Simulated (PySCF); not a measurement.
Someone meant to run M062X/def2-SV(P) (PySCF) on Li2, charge +1, doublet, geometry from GFN2-xTB (such geometries of metal compounds can be far from the true shape) (a state made from the parent by changing its charge; the spin is typed, not shown lowest).

Input for PySCF:
```python
from pyscf import gto, scf, dft

mol = gto.Mole()
mol.atom = '''
    Li   -0.000000   -0.000000   -1.370322
    Li    0.000000    0.000000    1.370322
'''
mol.basis = 'def2-sv(p)'
mol.charge = 1
mol.spin = 1
mol.verbose = 4
mol.build()

mf = dft.UKS(mol)
mf.xc = 'm062x'
mf.max_cycle = 2
mf.kernel()
mf.analyze()
```

The end of the log:

```
spin_pop of  0 Li 2pz       0.04528
spin_pop of  0 Li 3px       0.00000
spin_pop of  0 Li 3py       0.00000
spin_pop of  0 Li 3pz       0.00711
spin_pop of  1 Li 1s        0.00020
spin_pop of  1 Li 2s        0.43645
spin_pop of  1 Li 3s        0.01095
spin_pop of  1 Li 2px       0.00000
spin_pop of  1 Li 2py       0.00000
spin_pop of  1 Li 2pz       0.04528
spin_pop of  1 Li 3px       0.00000
spin_pop of  1 Li 3py       0.00000
spin_pop of  1 Li 3pz       0.00711
 ** Mulliken Spin Density (per atom)  **
spin density of  0 Li =      0.50000
spin density of  1 Li =      0.50000
 ** Mulliken pop alpha/beta on meta-lowdin orthogonal AOs **
 ** Mulliken pop       alpha | beta **
pop of  0 Li 1s        0.99993 | 0.99973
pop of  0 Li 2s        0.43671 | 0.00025
pop of  0 Li 3s        0.01097 | 0.00001
pop of  0 Li 2px       0.00000 | 0.00000
pop of  0 Li 2py       0.00000 | 0.00000
pop of  0 Li 2pz       0.04529 | 0.00000
pop of  0 Li 3px       0.00000 | 0.00000
pop of  0 Li 3py       0.00000 | 0.00000
pop of  0 Li 3pz       0.00711 | 0.00000
pop of  1 Li 1s        0.99993 | 0.99973
pop of  1 Li 2s        0.43671 | 0.00025
pop of  1 Li 3s        0.01097 | 0.00001
pop of  1 Li 2px       0.00000 | 0.00000
pop of  1 Li 2py       0.00000 | 0.00000
pop of  1 Li 2pz       0.04529 | 0.00000
pop of  1 Li 3px       0.00000 | 0.00000
pop of  1 Li 3py       0.00000 | 0.00000
pop of  1 Li 3pz       0.00711 | 0.00000
In total             3.00000 | 2.00000
 ** Mulliken atomic charges   ( Nelec_alpha | Nelec_beta ) **
charge of  0Li =      0.50000  (     1.50000      1.00000 )
charge of  1Li =      0.50000  (     1.50000      1.00000 )

WARN: System has nonzero charge 1; the dipole moment is origin-dependent.
Location of origin: [0. 0. 0.]

Dipole moment(X, Y, Z, Debye): -0.00000, -0.00000,  0.00000
```

Problem. Diagnose this run.

Solution. max_cycle is too small for the SCF. The run doesn't converge: further up, after cycle 2, the log says `SCF not converged.` PySCF carries on, so the populations shown are those of an unconverged density. Mend: leave the default of 50.
```diff
 mf.xc = 'm062x'
-mf.max_cycle = 2
 mf.kernel()
```
The mended run converges to -14.78618 Eh.
